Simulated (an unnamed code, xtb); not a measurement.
**Relative energy of two structures of C5H6AlN**

Structure a is `C#C[CH2][Al]([CH3])[C]#N`, a singlet and structure b is a singlet given by its coordinates. Both are isolated molecules in the gas phase, relaxed with B3LYP-D3(BJ)/def2-SVP; the shapes shown needn't be the lowest conformers.

a (Å):

```xyz
13

C    -3.6997   -0.4218   -1.0750
C    -2.5481   -0.0466   -1.1518
C    -1.1706    0.4120   -1.1584
C    -1.5550    0.5483    2.2935
C     1.2911    1.4878    0.7446
Al   -0.5339    0.7996    0.6649
N     2.3795    1.8978    0.7828
H    -4.7184   -0.7565   -1.0315
H    -1.0513    1.3221   -1.7759
H    -0.4982   -0.3403   -1.6129
H    -1.0038    0.8372    3.2014
H    -1.8604   -0.5081    2.3925
H    -2.4906    1.1328    2.2514
```

b (Å):

```yaml
atoms:
  - { symbol: C, position_ang: [1.3656, 0.7472, -1.4010] }
  - { symbol: C, position_ang: [0.1888, 0.3356, -1.7336] }
  - { symbol: C, position_ang: [-1.1142, 0.0681, -1.5035] }
  - { symbol: C, position_ang: [0.4078, -0.4150, 1.6421] }
  - { symbol: C, position_ang: [0.1702, -1.7104, 1.0417] }
  - { symbol: Al, position_ang: [0.2934, 1.0314, 0.2673] }
  - { symbol: N, position_ang: [-0.0506, -2.7057, 0.4844] }
  - { symbol: H, position_ang: [2.3124, 0.7990, -1.9333] }
  - { symbol: H, position_ang: [-1.8915, 0.7683, -1.8295] }
  - { symbol: H, position_ang: [-1.4177, -0.9490, -1.2290] }
  - { symbol: H, position_ang: [-0.2730, 2.4618, 0.6029] }
  - { symbol: H, position_ang: [1.4051, -0.3963, 2.1140] }
  - { symbol: H, position_ang: [-0.3329, -0.2291, 2.4379] }
```

Close contacts (Å): C1–C2 1.29, C1–Al6 2.00, C2–C3 1.35, C2–Al6 2.12, C3–Al6 2.46, C4–C5 1.45, C4–Al6 2.00, C5–N7 1.16, C1–H8 1.09, C3–H9 1.10, C3–H10 1.10, C4–H12 1.10, C4–H13 1.10, Al6–H11 1.57.

Task: Estimate which is lower in electronic energy at CCSD(T)/def2-SVP + ΔMP2/def2-TZVPP, and by roughly how much.

Result: The CCSD(T)/def2-SVP + ΔMP2/def2-TZVPP calculation puts structure a lower, by 10.5 kcal/mol.

How the difference moves with the method:

```csv
level,geometry,E(b) − E(a) (kcal/mol),departure from the last row (kcal/mol),"job, with rough time for the two"
B3LYP-D3(BJ)/def2-SVP,B3LYP-D3(BJ)/def2-SVP,+6.4,−4.2,"optimisation, 75 s"
HF/def2-SVP,B3LYP-D3(BJ)/def2-SVP,+17.2,+6.6,part of the CCSD(T) run
MP2/def2-SVP,B3LYP-D3(BJ)/def2-SVP,+11.3,+0.8,part of the CCSD(T) run
CCSD(T)/def2-SVP,B3LYP-D3(BJ)/def2-SVP,+9.9,−0.6,single point
CCSD(T)/def2-SVP + ΔMP2/def2-TZVPP,B3LYP-D3(BJ)/def2-SVP,+10.5,,"single point, 25 s"
```

None of the levels shown reverses the order. The largest departure from CCSD(T)/def2-SVP + ΔMP2/def2-TZVPP is that of HF/def2-SVP, 6.6 kcal/mol. Levels run at GFN2-xTB geometries aren't shown. The last row adds to CCSD(T) the change of the MP2 difference between the two basis sets, here +0.6 kcal/mol.

With thermal terms from frequencies at re-optimised GFN2-xTB minima (ideal gas, soft modes damped towards free rotors, one conformer each, 298.15 K, 1 atm): on the last row, ΔE + ΔZPE = +9.7, ΔH = +8.9, ΔG = +11.0 kcal/mol.

The correlated steps freeze 11 core orbitals. Run with the unnamed code, xtb 6.7.1; the last row on 2 threads of AMD EPYC 9R45 96-Core Processor (Zen 5) on a shared host.

Wall-clock times with 13 atoms in the input: unnamed code (10 runs), 0.12 to 63 s each. They ran on 2 threads of AMD EPYC 9R45 (Zen 5). The machines were shared, so the times are rough. The unnamed code was a development build.
